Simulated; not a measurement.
Consider the redistribution: `BN(C)BC` + `C[CH2][ZnH]` → `C[BH][ZnH]` + `BN(C)CC`.

Calculated with an electronic-structure code (gas phase, PBE0-D4/def2-TZVP geometries, no zero-point term in ΔE). CBS: MP2 limit from def2 TZ/QZ plus the TZ coupled-cluster correction, frozen cores. DFT in def2-TZVPP. B3LYP here is the variant with VWN-RPA as its local correlation; programs differ in this. Scalar relativity is left out up to krypton. One conformer a species, not always the lowest.

CCSD(T)/CBS gives +1.61 eV.

Q: Another level gave +1.59 eV. Which?
A. PBE/def2-TZVPP
B. SCS-MP2/def2-TZVPP
C. MP2/def2-TZVPP
D. B3LYP-D4/def2-TZVPP

A: D. B3LYP-D4 1.59, SCS-MP2/def2-TZVPP 1.67, PBE 1.51, MP2/def2-TZVPP 1.71 eV.

Largest T1 diagnostic among the species: 0.014.

From PBE to PBE0 (25 % exact exchange), in def2-TZVPP and without D4, ΔE moves by +0.04 eV.

Wall times of runs on species here: CCSD(T)/def2-TZVPP single point (2 runs), 3.3 to 14 min each. They ran on 4 threads of Arm Neoverse V1 or Intel Xeon at 2.5 GHz. Shared hosts; development build.
